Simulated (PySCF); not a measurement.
**NMR problem set**

Method: GIAO PBE0/pcSseg-1 shieldings, structure optimised with GFN2-xTB, in PySCF 2.14 (isolated molecule, rapidly exchanging positions averaged, non-relativistic, one computed conformer).

Scale: $^{1}$H (σ = 31.72 ppm) and $^{13}$C (σ = 186.93 ppm) vs TMS (reference shieldings calculated alike). Where no couplings were computed, multiplicities follow the n + 1 count of equivalent neighbours, and m marks all less simple cases (inequivalent or close neighbours, rings, F or P nearby). Acid and N–H amide carbonyl carbons lie up to 10 ppm further downfield in solution (hydrogen bonding). Shifts are as computed. Against solution values, carbons near 30 ppm lie about +3 ppm off and those near 130 ppm about +5 ppm. Of 1211 compounds with measured shifts, 218 miss one by over three times the rms of a fit or turn the order of signals round; such compounds aren't used in these exercises. Groups on amide-type nitrogens are kept apart (slow C–N rotation). OH and NH positions are gas-phase values without hydrogen bonding to other molecules.

Task: C4H11NOSi3. $^{1}$H NMR (400 MHz, computed): δ 5.15 (br, 1H), 4.69 (m, 1H), 4.64 (br, 1H), 3.70 (m, 3H), 3.37 (m, 1H), 3.21 (m, 1H), 0.40 (d, 3H). $^{13}$C{$^{1}$H} NMR (computed): δ 154.2, 109.9, 95.5, -0.7. Identify the compound.

Result: SMILES C[Si@H](C#CC(N)=O)[SiH2][SiH3]. The formula gives 3 degrees of unsaturation (no ring in the answer). 4 carbon signals for 4 carbons: no two carbons are equivalent. Carbon types of the structure: 3 × C, 1 × CH3, leaving 8 H on heteroatoms. δC 154.2: amide carbonyl carbon; it is a carbonyl in resonance with an O or N lone pair, the region of acids, esters and amides. δC 109.9, 95.5: alkyne carbon. δC -0.7: methyl carbon bonded to Si; an electropositive neighbour leaves it electron-rich and shielded. δH 0.40: hydrogen on a methyl carbon bonded to Si; an electropositive neighbour shields it, as in TMS itself.

The data come from this structure; uniqueness wasn't tested.

Task: C5H11NO2Si. $^{1}$H NMR (300 MHz, computed): δ 8.08 (s, 1H), 5.10 (s, 3H), 5.01 (q, 1H), 2.33 (s, 3H), 1.41 (d, 3H). $^{13}$C{$^{1}$H} NMR (computed): δ 187.4 (C), 165.4 (CH), 76.5 (CH), 31.5 (CH3), 19.0 (CH3). Give a structure.

Result: `C[C@H](/C(C)=N\[SiH3])OC=O`. The formula gives 2 degrees of unsaturation (no ring in the answer). 5 carbon signals for 5 carbons: no two carbons are equivalent. Carbon types of the structure: 1 × C, 2 × CH, 2 × CH3, leaving 3 H on heteroatoms. δC 187.4: C=N carbon. δC 165.4: ester carbonyl carbon; it is a carbonyl in resonance with an O or N lone pair, the region of acids, esters and amides. δC 76.5: sp3 CH bonded to O; deshielded by the electronegative neighbour. δH 5.01: hydrogen on an sp3 CH bonded to O; its carbon carries O, which withdraws density.

The shifts were computed for this structure.

Timing: of two timed runs behind this (PBE0/pcSseg-1 NMR shielding; inputs of 20 atoms), the shorter took 37 s of wall time and the longer 71 s, on one thread of Arm Neoverse V1 or Arm Neoverse V2. The hosts were shared with other jobs.
